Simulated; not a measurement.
Reading a saddle point

A first-order saddle point of BSiH5Cl2, closed shell, PBE0-D4/def2-TZVP, with one imaginary mode of 828i cm⁻¹:

| atom | x (Å) | y (Å) | z (Å) |
| --- | --- | --- | --- |
| B1 | -0.6070 | 0.2752 | -0.7130 |
| H2 | -0.0722 | 0.0446 | -1.8797 |
| Cl3 | -2.0488 | -0.8036 | -0.6608 |
| Cl4 | -0.7685 | 2.0682 | -0.6415 |
| H5 | 0.4966 | -0.2140 | -1.0714 |
| Si6 | 0.5933 | -0.2708 | 0.9399 |
| H7 | 1.8642 | 0.4944 | 1.0086 |
| H8 | 0.8731 | -1.7283 | 0.9942 |
| H9 | -0.3308 | 0.1342 | 2.0238 |

Program: an electronic-structure code. Basis: def2-TZVPP and def2-QZVPP. Cores are frozen in the correlated methods. Extrapolation: Hartree–Fock as exp(−7.88 √X), correlation as X^−2.97.

(1) Which contacts change along the imaginary mode, and what lies on either side? (Judge from chemistry; the calculation decides.)

(2) Which side is lower, and how far does the saddle lie above each? (An estimate is asked for; the value comes from the calculation.)

No T1 diagnostic of these runs exceeds 0.013. The start structure is not quite a true minimum (one mode of 30i cm⁻¹).

Results:

(1) By the calculation: The step is BHCl₂ ([Cl][BH][Cl]) + SiH₄ → BSiH₃Cl₂ ([SiH3][B]([Cl])[Cl]) + H₂, with the molecules in contact on both sides. Shortening one way: B1–Si6, H2–H5; lengthening the same way: B1–H2, H5–Si6.
| pair | one side (Å) | saddle (Å) | other side (Å) |
| --- | --- | --- | --- |
| B1–Si6 | 3.83 | 2.11 | 2.02 |
| H2–H5 | 2.85 | 1.02 | 0.75 |
| B1–H2 | 1.19 | 1.30 | 3.20 |
| H5–Si6 | 1.49 | 2.01 | 3.49 |

(2) Computed: The side with B1–H2, H5–Si6 short is lower by 39.0 kJ/mol; the saddle lies 135.4 kJ/mol above it and 96.4 kJ/mol above the other (CCSD(T) at an estimated basis limit (MP2 extrapolated from triple and quadruple zeta, plus CCSD(T) − MP2 in triple zeta); electronic energies).

Labels in which every atom is bracketed show which atoms are joined, not bond orders.

For scale, one of the runs: CCSD(T)/def2-TZVPP, 227 basis functions, launched by `dft run in.yaml --threads 4 --pin off --events-out ev --progress --plain --max-ram 9574MiB`. Hardware: 4 CPU threads of an Arm Neoverse V1, shared host. Wall time 66 s; peak host memory 3.4 GiB.
